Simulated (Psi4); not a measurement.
C₂H₃, charge +1, singlet, at a GFN2-xTB geometry (a state made from the parent by changing its charge); PBE0/6-31G** run with Psi4 1.11.

Psi4 was given this input:
```
memory 2 GB

molecule {
1 1
  C     0.67175105   -0.09177650    0.01549365
  C    -0.55011152    0.07515777   -0.01268809
  H     1.73358218   -0.23684682    0.03998434
  H    -1.11487650    1.01897035   -0.05483287
  H    -1.34854289   -0.68241113   -0.00198485
}

set basis 6-31g**

energy('pbe0')
print_variables()
```

**Question.** Predict the main parts of the log of this Psi4 run.

**Answer.** 
```
   => Loading Basis Set <=

    Name: 6-31G**
    Role: ORBITAL
    Keyword: BASIS

         ---------------------------------------------------------
                                   SCF
               by Justin Turney, Rob Parrish, Andy Simmonett
                          and Daniel G. A. Smith
                              RKS Reference
         ---------------------------------------------------------

  ==> Geometry <==

    Molecular point group: c1
    Full point group: C1

    Geometry (in Angstrom), charge = 1, multiplicity = 1:

       Center              X                  Y                   Z               Mass
    ------------   -----------------  -----------------  -----------------  -----------------
         C            0.644954860845    -0.088115530902     0.014875608901    12.000000000000
         C           -0.576907709155     0.078818739098    -0.013306131099    12.000000000000
         H            1.706785990845    -0.233185850902     0.039366298901     1.007825032230
         H           -1.141672689155     1.022631319098    -0.055450911099     1.007825032230
         H           -1.375339079155    -0.678750160902    -0.002602891099     1.007825032230

  Running in c1 symmetry.

  Rotational constants: A =     11.33213  B =      1.09437  C =      0.99799 [cm^-1]
  Rotational constants: A = 339728.66321  B =  32808.30082  C =  29918.96444 [MHz]
  Nuclear repulsion =   29.216587790140156

  Charge       = 1
  Multiplicity = 1
  Electrons    = 14
  Nalpha       = 7
  Nbeta        = 7

  ==> Algorithm <==

  SCF Algorithm Type is DF.
  DIIS enabled.
  MOM disabled.
  Fractional occupation disabled.
  Guess Type is SAD.
  Energy threshold   = 1.00e-06
  Density threshold  = 1.00e-06
  Integral threshold = 1.00e-12

  ==> Primary Basis <==

  Basis Set: 6-31G**
    Blend: 6-31G**
    Number of shells: 21
    Number of basis functions: 45
    Number of Cartesian functions: 45
    Spherical Harmonics?: false
    Max angular momentum: 2

  ==> DFT Potential <==

   => LibXC <=

    Version 7.1.2
    S. Lehtola, C. Steigemann, M. J. T. Oliveira, and M. A. L. Marques,  SoftwareX 7, 1–5 (2018) (10.1016/j.softx.2017.11.002)

   => Composite Functional: PBE0 <=

    PBE0 Hyb-GGA Exchange-Correlation Functional

    C. Adamo and V. Barone,  J. Chem. Phys. 110, 6158 (1999) (10.1063/1.478522)
    M. Ernzerhof and G. E. Scuseria,  J. Chem. Phys. 110, 5029 (1999) (10.1063/1.478401)

    Deriv               =              1
    GGA                 =           TRUE
    Meta                =          FALSE

    Exchange Hybrid     =           TRUE
    MP2 Hybrid          =          FALSE

   => Exchange Functionals <=

    0.7500   Perdew, Burke & Ernzerhof

   => Exact (HF) Exchange <=

    0.2500               HF

   => Correlation Functionals <=

    1.0000   Perdew, Burke & Ernzerhof

   => LibXC Density Thresholds  <==

    XC_HYB_GGA_XC_PBEH:  1.00E-15

   => Molecular Quadrature <=

    Radial Scheme          =       TREUTLER
    Pruning Scheme         =           NONE
    Nuclear Scheme         =       TREUTLER

    Blocking Scheme        =         OCTREE
    BS radius alpha        =              1
    Pruning alpha          =              1
    Radial Points          =             75
    Spherical Points       =            302
    Total Points           =         108200
    Total Blocks           =            858
    Max Points             =            256
    Max Functions          =             45
    Weights Tolerance      =       1.00E-15

   => Loading Basis Set <=

    Name: (6-31G** AUX)
    Role: JKFIT
    Keyword: DF_BASIS_SCF

  ==> Integral Setup <==

  SCF_SUBTYPE=INCORE selected. In-core MEM_DF algorithm will be used.
  Using in-core AOs.

  ==> MemDFJK: Density-Fitted J/K Matrices <==

    J tasked:                   Yes
    K tasked:                   Yes
    wK tasked:                   No
    Algorithm:                 Core
    Schwarz Cutoff:           1E-12
    Mask sparsity (%):       0.0000
    Fitting Condition:        1E-10

   => Auxiliary Basis Set <=

  Basis Set: (6-31G** AUX)
    Blend: CC-PVDZ-JKFIT
    Number of shells: 75
    Number of basis functions: 237
    Number of Cartesian functions: 237
    Spherical Harmonics?: false
    Max angular momentum: 3

  Minimum eigenvalue in the overlap matrix is 2.6233151285E-03.
  Reciprocal condition number of the overlap matrix is 4.2916567403E-04.
    Using symmetric orthogonalization.

  ==> Pre-Iterations <==

  SCF Guess: Superposition of Atomic Densities via on-the-fly atomic UHF (no occupation information).

   -------------------------
    Irrep   Nso     Nmo
   -------------------------
     A         45      45
   -------------------------
    Total      45      45
   -------------------------

  ==> Iterations <==

                           Total Energy        Delta E     RMS |[F,P]|

   @DF-RKS iter SAD:   -77.34456300396667   -7.73446e+01   0.00000e+00
   @DF-RKS iter   1:   -77.41640503099006   -7.18420e-02   8.04209e-03 DIIS/ADIIS
   @DF-RKS iter   2:   -77.39738881426381    1.90162e-02   8.85197e-03 DIIS/ADIIS
   @DF-RKS iter   3:   -77.47286942091310   -7.54806e-02   2.48714e-03 DIIS/ADIIS
   @DF-RKS iter   4:   -77.48021899442141   -7.34957e-03   2.76343e-04 DIIS/ADIIS
   @DF-RKS iter   5:   -77.48030900416798   -9.00097e-05   3.63971e-05 DIIS
   @DF-RKS iter   6:   -77.48031088135662   -1.87719e-06   5.39652e-06 DIIS
   @DF-RKS iter   7:   -77.48031093309820   -5.17416e-08   3.89941e-07 DIIS
  Energy and wave function converged.

  ==> Post-Iterations <==

   Electrons on quadrature grid:
      Ntotal   =   14.0000000154 ; deviation = 1.541e-08

    Orbital Energies [Eh]
    ---------------------

    Doubly Occupied:

       1A    -10.638001     2A    -10.552993     3A     -1.123320
       4A     -0.907024     5A     -0.810679     6A     -0.739642
       7A     -0.621229

    Virtual:

       8A     -0.404088     9A     -0.264343    10A     -0.129088
      11A     -0.082944    12A     -0.045338    13A      0.098248
      14A      0.198611    15A      0.263819    16A      0.293655
      17A      0.380077    18A      0.429595    19A      0.433465
      20A      0.540465    21A      0.573640    22A      0.663414
      23A      0.808121    24A      0.959123    25A      1.055381
      26A      1.109513    27A      1.307956    28A      1.330530
      29A      1.427429    30A      1.678186    31A      1.710835
      32A      1.806542    33A      1.823401    34A      1.979682
      35A      2.105279    36A      2.205076    37A      2.304907
      38A      2.467126    39A      2.583182    40A      2.739625
      41A      2.925298    42A      3.290803    43A      3.383094
      44A      4.072801    45A      4.541143

    Final Occupation by Irrep:
              A
    DOCC [     7 ]
    NA   [     7 ]
    NB   [     7 ]

  @DF-RKS Final Energy:   -77.48031093309820

   => Energetics <=

    Nuclear Repulsion Energy =             29.2165877901401565
    One-Electron Energy =                -156.3861572728657734
    Two-Electron Energy =                  58.3828189590289099
    DFT Exchange-Correlation Energy =      -8.6935604094014831
    Empirical Dispersion Energy =           0.0000000000000000
    VV10 Nonlocal Energy =                  0.0000000000000000
    Total Energy =                        -77.4803109330981954

Computation Completed

Properties will be evaluated at   0.000000,   0.000000,   0.000000 [a0]

Properties computed using the SCF density matrix

 Multipole Moments:

 ------------------------------------------------------------------------------------
     Multipole            Electronic (a.u.)      Nuclear  (a.u.)        Total (a.u.)
 ------------------------------------------------------------------------------------

 L = 1.  Multiply by 2.5417464519 to convert [e a0] to [Debye]
 Dipole X            :          0.7944069           -0.7595619            0.0348450
 Dipole Y            :         -0.1085341            0.1037735           -0.0047606
 Dipole Z            :          0.0183227           -0.0175190            0.0008037
 Magnitude           :                                                    0.0351779

 ------------------------------------------------------------------------------------

  Variable Map:
  ----------------------------------------------------------------------------
  "CURRENT ENERGY"              =>     -77.480310933098
  "CURRENT REFERENCE ENERGY"    =>     -77.480310933098
  "DD SOLVATION ENERGY"         =>       0.000000000000
  "DFT FUNCTIONAL TOTAL ENERGY" =>     -77.480310933098
  "DFT TOTAL ENERGY"            =>     -77.480310933098
  "DFT VV10 ENERGY"             =>       0.000000000000
  "DFT XC ENERGY"               =>      -8.693560409401
  "GRID ELECTRONS ALPHA"        =>       7.000000007706
  "GRID ELECTRONS BETA"         =>       7.000000007706
  "GRID ELECTRONS TOTAL"        =>      14.000000015413
  "NUCLEAR REPULSION ENERGY"    =>      29.216587790140
  "ONE-ELECTRON ENERGY"         =>    -156.386157272866
  "PCM POLARIZATION ENERGY"     =>       0.000000000000
  "PE ENERGY"                   =>       0.000000000000
  "SCF ITERATION ENERGY"        =>     -77.480310933098
  "SCF ITERATIONS"              =>       7.000000000000
  "SCF TOTAL ENERGY"            =>     -77.480310933098
  "TWO-ELECTRON ENERGY"         =>      58.382818959029
  "XC GRID RADIAL POINTS"       =>      75.000000000000
  "XC GRID SPHERICAL POINTS"    =>     302.000000000000
  "XC GRID TOTAL POINTS"        =>  108200.000000000000

  Array Variable Map:
  ----------------------------------------------------------------------------
  "CURRENT DIPOLE"              =>       0.034845011158 ... 0.000803690520 1 by 3
  "SCF DIPOLE"                  =>       0.034845011158 ... 0.000803690520 1 by 3
  "SCF TOTAL ENERGIES"          =>     -77.344563003967 ... -77.480310933098 1 by 8
```
